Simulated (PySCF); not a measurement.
PySCF job for H4OSeSi, SMILES [SiH3]O[SeH], CAM-B3LYP/def2-TZVPD. Geometry optimised at r2SCAN-D4/def2-SVP. The values are those of a single conformer.

```python
import numpy as np
from pyscf import gto, scf, dft, lo
from pyscf.data import radii
from pyscf.prop.polarizability import rks as pol

mol = gto.M(
    atom='''
    Se   -0.74195530    0.20454493    0.76609101
    H    -1.72643150   -0.73991554    0.19151708
    O     0.73511150   -0.59990168    0.05126685
    Si    1.21197159   -0.10493910   -1.48902283
    H     0.15517515   -0.41713651   -2.49835013
    H     2.44557028   -0.88733949   -1.77709932
    H     1.50367202    1.35822479   -1.52697689
    ''',
    basis='def2-TZVPD',
    charge=0,
    spin=0,
    max_memory=1600,
    verbose=4,
)
mf = dft.RKS(mol, xc='cam-b3lyp').density_fit(auxbasis='def2-universal-jkfit')
mf.grids.level = 3
mf.conv_tol = 1e-10
mf.max_cycle = 100
mf.kernel()
mf.analyze()

# [left out here: the lines that compute and print the populations, bond orders and multipoles]
```

It prints:

```
PySCF version 2.14.0

[INPUT] verbose = 4
[INPUT] num. atoms = 7
[INPUT] num. electrons = 60
[INPUT] charge = 0
[INPUT] spin (= nelec alpha-beta = 2S) = 0
[INPUT] symmetry False subgroup None
[INPUT] Mole.unit = angstrom
[INPUT] Symbol           X                Y                Z      unit          X                Y                Z       unit  Magmom
[INPUT]  1 Se    -0.741955300000   0.204544930000   0.766091010000 AA   -1.402092313670   0.386533897868   1.447702195391 Bohr   0.0
[INPUT]  2 H     -1.726431500000  -0.739915540000   0.191517080000 AA   -3.262482707822  -1.398237725910   0.361914829376 Bohr   0.0
[INPUT]  3 O      0.735111500000  -0.599901680000   0.051266850000 AA    1.389159406018  -1.133649876866   0.096880305769 Bohr   0.0
[INPUT]  4 Si     1.211971590000  -0.104939100000  -1.489022830000 AA    2.290294375854  -0.198306158758  -2.813845341925 Bohr   0.0
[INPUT]  5 H      0.155175150000  -0.417136510000  -2.498350130000 AA    0.293238534838  -0.788273760457  -4.721197508972 Bohr   0.0
[INPUT]  6 H      2.445570280000  -0.887339490000  -1.777099320000 AA    4.621458047576  -1.676828615611  -3.358231010951 Bohr   0.0
[INPUT]  7 H      1.503672020000   1.358224790000  -1.526976890000 AA    2.841528298972   2.566672868695  -2.885568120640 Bohr   0.0

nuclear repulsion = 249.502784519168
number of shells = 68
number of NR pGTOs = 280
number of NR cGTOs = 176
basis = def2-TZVPD
ecp = {}


******** <class 'pyscf.df.df_jk.DFRKS'> ********
method = DFRKS
initial guess = minao
damping factor = 0
level_shift factor = 0
DIIS = <class 'pyscf.scf.diis.CDIIS'>
diis_start_cycle = 1
diis_space = 8
diis_damp = 0
SCF conv_tol = 1e-10
SCF conv_tol_grad = None
SCF max_cycles = 100
direct_scf = False
XC library pyscf.dft.libxc version 7.1.2
    S. Lehtola, C. Steigemann, M. J. T. Oliveira, and M. A. L. Marques,  SoftwareX 7, 1–5 (2018)
XC functionals = cam-b3lyp
    T. Yanai, D. P. Tew, and N. C. Handy,  Chem. Phys. Lett. 393, 51 (2004)
radial grids:
[...]
MO #104 energy= 1.222772539252     occ= 0
MO #105 energy= 1.22549555643478   occ= 0
MO #106 energy= 1.24840727341658   occ= 0
MO #107 energy= 1.27988513072907   occ= 0
MO #108 energy= 1.28733746048821   occ= 0
MO #109 energy= 1.30113906829591   occ= 0
MO #110 energy= 1.31880128074305   occ= 0
MO #111 energy= 1.32418964400525   occ= 0
MO #112 energy= 1.35457875540547   occ= 0
MO #113 energy= 1.39164427704716   occ= 0
MO #114 energy= 1.40395278746957   occ= 0
MO #115 energy= 1.43581985975175   occ= 0
MO #116 energy= 1.47191425862654   occ= 0
MO #117 energy= 1.47906094342379   occ= 0
MO #118 energy= 1.50655932510029   occ= 0
MO #119 energy= 1.52752733537079   occ= 0
MO #120 energy= 1.55601270983008   occ= 0
MO #121 energy= 1.58052347799336   occ= 0
MO #122 energy= 1.59514244974891   occ= 0
MO #123 energy= 1.66127346470144   occ= 0
MO #124 energy= 1.67899911103012   occ= 0
MO #125 energy= 1.72211804363177   occ= 0
MO #126 energy= 1.73128456616011   occ= 0
MO #127 energy= 1.85279175380424   occ= 0
MO #128 energy= 1.92351952445688   occ= 0
MO #129 energy= 1.93728616055007   occ= 0
MO #130 energy= 1.94860153290939   occ= 0
MO #131 energy= 1.98789459048346   occ= 0
MO #132 energy= 2.00771919731508   occ= 0
MO #133 energy= 2.0286201134856    occ= 0
MO #134 energy= 2.08457638661816   occ= 0
MO #135 energy= 2.09971923415403   occ= 0
MO #136 energy= 2.15153367633603   occ= 0
MO #137 energy= 2.1532544920643    occ= 0
MO #138 energy= 2.18620741937561   occ= 0
MO #139 energy= 2.23451018503949   occ= 0
MO #140 energy= 2.33652248315178   occ= 0
MO #141 energy= 2.44602876382486   occ= 0
MO #142 energy= 2.559721199089     occ= 0
MO #143 energy= 2.56150328190047   occ= 0
MO #144 energy= 2.61328729223411   occ= 0
MO #145 energy= 2.69344962226496   occ= 0
MO #146 energy= 2.88553507646086   occ= 0
MO #147 energy= 2.89051131869497   occ= 0
MO #148 energy= 2.92965160100899   occ= 0
MO #149 energy= 3.04626173978625   occ= 0
MO #150 energy= 3.04814363410966   occ= 0
MO #151 energy= 3.13866047544111   occ= 0
MO #152 energy= 3.3895598215227    occ= 0
MO #153 energy= 3.5726016725128    occ= 0
MO #154 energy= 3.62030113914657   occ= 0
MO #155 energy= 3.6646394073122    occ= 0
MO #156 energy= 3.69621952450821   occ= 0
MO #157 energy= 3.73986081534762   occ= 0
MO #158 energy= 4.17901889029171   occ= 0
MO #159 energy= 5.2252239583948    occ= 0
MO #160 energy= 5.25160959189783   occ= 0
MO #161 energy= 5.29216211018766   occ= 0
MO #162 energy= 5.33581646043471   occ= 0
MO #163 energy= 5.37416645262619   occ= 0
MO #164 energy= 5.42599087559318   occ= 0
MO #165 energy= 5.5157561181377    occ= 0
MO #166 energy= 6.33519268560643   occ= 0
MO #167 energy= 6.36942359000556   occ= 0
MO #168 energy= 6.54200381048086   occ= 0
MO #169 energy= 6.56612691834993   occ= 0
MO #170 energy= 6.61880476660453   occ= 0
MO #171 energy= 6.6517994532652    occ= 0
MO #172 energy= 6.75505455759236   occ= 0
MO #173 energy= 6.96276797019296   occ= 0
MO #174 energy= 7.23817896042379   occ= 0
MO #175 energy= 11.3570388321402   occ= 0
MO #176 energy= 43.7699681095128   occ= 0
 ** Mulliken pop on meta-lowdin orthogonal AOs  **
 ** Mulliken pop  **
pop of  0 Se 1s           1.99997
pop of  0 Se 2s           1.99962
pop of  0 Se 3s           1.99869
pop of  0 Se 4s           1.77957
pop of  0 Se 5s           0.00362
pop of  0 Se 6s           0.00137
pop of  0 Se 7s           0.00080
pop of  0 Se 2px          1.99998
pop of  0 Se 2py          1.99998
pop of  0 Se 2pz          1.99998
pop of  0 Se 3px          1.99971
pop of  0 Se 3py          1.99978
pop of  0 Se 3pz          1.99980
pop of  0 Se 4px          0.73456
pop of  0 Se 4py          1.45180
pop of  0 Se 4pz          1.69177
pop of  0 Se 5px          0.01000
pop of  0 Se 5py          0.00456
pop of  0 Se 5pz          0.00323
pop of  0 Se 6px          0.00167
pop of  0 Se 6py          0.00040
pop of  0 Se 6pz          0.00028
pop of  0 Se 7px          0.00015
pop of  0 Se 7py          0.00018
pop of  0 Se 7pz          0.00031
pop of  0 Se 3dxy         1.99983
pop of  0 Se 3dyz         1.99988
pop of  0 Se 3dz^2        1.99988
pop of  0 Se 3dxz         1.99986
pop of  0 Se 3dx2-y2      1.99986
pop of  0 Se 4dxy         0.00882
pop of  0 Se 4dyz         0.00520
pop of  0 Se 4dz^2        0.00373
pop of  0 Se 4dxz         0.00706
pop of  0 Se 4dx2-y2      0.00584
pop of  0 Se 5dxy         0.00083
pop of  0 Se 5dyz         0.00021
pop of  0 Se 5dz^2        0.00044
pop of  0 Se 5dxz         0.00033
pop of  0 Se 5dx2-y2      0.00021
pop of  0 Se 6dxy         0.00028
pop of  0 Se 6dyz         0.00021
pop of  0 Se 6dz^2        0.00021
pop of  0 Se 6dxz         0.00019
pop of  0 Se 6dx2-y2      0.00019
pop of  0 Se 7dxy         0.00015
pop of  0 Se 7dyz         0.00010
pop of  0 Se 7dz^2        0.00010
pop of  0 Se 7dxz         0.00009
pop of  0 Se 7dx2-y2      0.00009
pop of  0 Se 4f-3         0.00057
pop of  0 Se 4f-2         0.00039
pop of  0 Se 4f-1         0.00028
pop of  0 Se 4f+0         0.00047
pop of  0 Se 4f+1         0.00054
pop of  0 Se 4f+2         0.00048
pop of  0 Se 4f+3         0.00059
pop of  1 H 1s            0.93266
pop of  1 H 2s            0.00673
pop of  1 H 3s            0.00078
pop of  1 H 2px           0.00195
pop of  1 H 2py           0.00235
pop of  1 H 2pz           0.00170
pop of  1 H 3px           0.00100
pop of  1 H 3py           0.00059
pop of  1 H 3pz           0.00052
pop of  2 O 1s            1.99995
pop of  2 O 2s            1.71249
pop of  2 O 3s            0.00277
pop of  2 O 4s            0.00149
pop of  2 O 5s            0.00062
pop of  2 O 6s            0.00013
pop of  2 O 2px           1.55749
pop of  2 O 2py           1.77686
pop of  2 O 2pz           1.65076
pop of  2 O 3px           0.00492
pop of  2 O 3py           0.00610
pop of  2 O 3pz           0.00331
pop of  2 O 4px           0.00106
pop of  2 O 4py           0.00167
pop of  2 O 4pz           0.00142
pop of  2 O 5px           0.00104
pop of  2 O 5py           0.00168
pop of  2 O 5pz           0.00105
pop of  2 O 3dxy          0.00278
pop of  2 O 3dyz          0.00277
pop of  2 O 3dz^2         0.00287
pop of  2 O 3dxz          0.00166
pop of  2 O 3dx2-y2       0.00203
pop of  2 O 4dxy          0.00055
pop of  2 O 4dyz          0.00074
pop of  2 O 4dz^2         0.00044
pop of  2 O 4dxz          0.00022
pop of  2 O 4dx2-y2       0.00050
pop of  2 O 5dxy          0.00023
pop of  2 O 5dyz          0.00061
pop of  2 O 5dz^2         0.00034
pop of  2 O 5dxz          0.00023
pop of  2 O 5dx2-y2       0.00032
pop of  2 O 4f-3          0.00009
pop of  2 O 4f-2          0.00015
pop of  2 O 4f-1          0.00009
pop of  2 O 4f+0          0.00016
pop of  2 O 4f+1          0.00017
pop of  2 O 4f+2          0.00010
pop of  2 O 4f+3          0.00004
pop of  3 Si 1s           1.99999
pop of  3 Si 2s           1.99963
pop of  3 Si 3s           1.02910
pop of  3 Si 4s           0.00512
pop of  3 Si 5s           0.00045
pop of  3 Si 6s           0.00021
pop of  3 Si 2px          1.99984
pop of  3 Si 2py          1.99984
pop of  3 Si 2pz          1.99983
pop of  3 Si 3px          0.79578
pop of  3 Si 3py          0.80649
pop of  3 Si 3pz          0.51690
pop of  3 Si 4px          0.00741
pop of  3 Si 4py          0.00815
pop of  3 Si 4pz          0.00808
pop of  3 Si 5px          0.00093
pop of  3 Si 5py          0.00099
pop of  3 Si 5pz          0.00198
pop of  3 Si 6px          0.00008
pop of  3 Si 6py          0.00008
pop of  3 Si 6pz          0.00014
pop of  3 Si 3dxy         0.00673
pop of  3 Si 3dyz         0.00704
pop of  3 Si 3dz^2        0.01165
pop of  3 Si 3dxz         0.01160
pop of  3 Si 3dx2-y2      0.00768
pop of  3 Si 4dxy         0.00151
pop of  3 Si 4dyz         0.00102
pop of  3 Si 4dz^2        0.00162
pop of  3 Si 4dxz         0.00210
pop of  3 Si 4dx2-y2      0.00160
pop of  3 Si 5dxy         0.00035
pop of  3 Si 5dyz         0.00050
pop of  3 Si 5dz^2        0.00123
pop of  3 Si 5dxz         0.00068
pop of  3 Si 5dx2-y2      0.00078
pop of  3 Si 4f-3         0.00066
pop of  3 Si 4f-2         0.00020
pop of  3 Si 4f-1         0.00035
pop of  3 Si 4f+0         0.00063
pop of  3 Si 4f+1         0.00107
pop of  3 Si 4f+2         0.00029
pop of  3 Si 4f+3         0.00023
pop of  4 H 1s            1.11270
pop of  4 H 2s            0.00275
pop of  4 H 3s            0.00101
pop of  4 H 2px           0.00224
pop of  4 H 2py           0.00068
pop of  4 H 2pz           0.00195
pop of  4 H 3px           0.00088
pop of  4 H 3py           0.00079
pop of  4 H 3pz           0.00111
pop of  5 H 1s            1.09507
pop of  5 H 2s            0.00298
pop of  5 H 3s            0.00055
pop of  5 H 2px           0.00258
pop of  5 H 2py           0.00150
pop of  5 H 2pz           0.00074
pop of  5 H 3px           0.00097
pop of  5 H 3py           0.00081
pop of  5 H 3pz           0.00106
pop of  6 H 1s            1.10885
pop of  6 H 2s            0.00288
pop of  6 H 3s            0.00093
pop of  6 H 2px           0.00073
pop of  6 H 2py           0.00362
pop of  6 H 2pz           0.00060
pop of  6 H 3px           0.00088
pop of  6 H 3py           0.00104
pop of  6 H 3pz           0.00067
 [note: PySCF takes these on meta-Lowdin orbitals]
 ** Mulliken atomic charges  **
charge of    0Se =      0.28131
charge of    1H =      0.05170
charge of    2O =     -0.74190
charge of    3Si =      0.75945
charge of    4H =     -0.12410
charge of    5H =     -0.10627
charge of    6H =     -0.12020
Dipole moment(X, Y, Z, Debye): -0.94443,  0.32829, -0.56204
Mulliken charges [ 0.0919  0.1255 -0.4045  0.4342 -0.0841 -0.0822 -0.0808] spin [0. 0. 0. 0. 0. 0. 0.]
lowdin charges [ 0.7749 -0.1523 -0.8811  0.449  -0.063  -0.0637 -0.0638] spin [0. 0. 0. 0. 0. 0. 0.]
meta_lowdin charges [ 0.2813  0.0517 -0.7419  0.7595 -0.1241 -0.1063 -0.1202] spin [0. 0. 0. 0. 0. 0. 0.]
IAO charges [ 0.3132  0.044  -0.7982  0.8901 -0.1575 -0.1379 -0.1536] spin [0. 0. 0. 0. 0. 0. 0.]
bond order Se1-H2: Mayer 0.986, Wiberg (Lowdin) 1.295
bond order Se1-O3: Mayer 0.902, Wiberg (Lowdin) 2.090
bond order H2-O3: Mayer 0.008, Wiberg (Lowdin) 0.224
bond order Se1-Si4: Mayer 0.026, Wiberg (Lowdin) 0.404
bond order O3-Si4: Mayer 0.930, Wiberg (Lowdin) 1.803
bond order O3-H5: Mayer -0.009, Wiberg (Lowdin) 0.160
bond order Si4-H5: Mayer 0.990, Wiberg (Lowdin) 0.869
bond order O3-H6: Mayer -0.013, Wiberg (Lowdin) 0.177
bond order Si4-H6: Mayer 0.999, Wiberg (Lowdin) 0.874
bond order H5-H6: Mayer 0.012, Wiberg (Lowdin) 0.108
bond order O3-H7: Mayer -0.006, Wiberg (Lowdin) 0.160
bond order Si4-H7: Mayer 0.994, Wiberg (Lowdin) 0.869
bond order H5-H7: Mayer 0.011, Wiberg (Lowdin) 0.109
bond order H6-H7: Mayer 0.012, Wiberg (Lowdin) 0.108
dipole / D [-0.9444  0.3283 -0.562 ] traceless quadrupole (Buckingham) / D A [[ 2.8912  2.1842 -2.5998]
 [ 2.1842 -2.1308  2.1772]
 [-2.5998  2.1772 -0.7604]]
ESP charges [-1.000e-04  1.276e-01 -3.047e-01  4.120e-01 -1.047e-01 -5.710e-02
 -7.300e-02]
Isotropic polarizability 60.0991963694
Polarizability anisotropy 9.36283597808
```

The calculation finished and met its thresholds. Polarizabilities are in bohr³. The anisotropy that PySCF prints uses only the diagonal elements of the tensor, so it depends on how the molecule is oriented. Here the xz element is large (−8.63 bohr³), and the true anisotropy is well above the printed value.
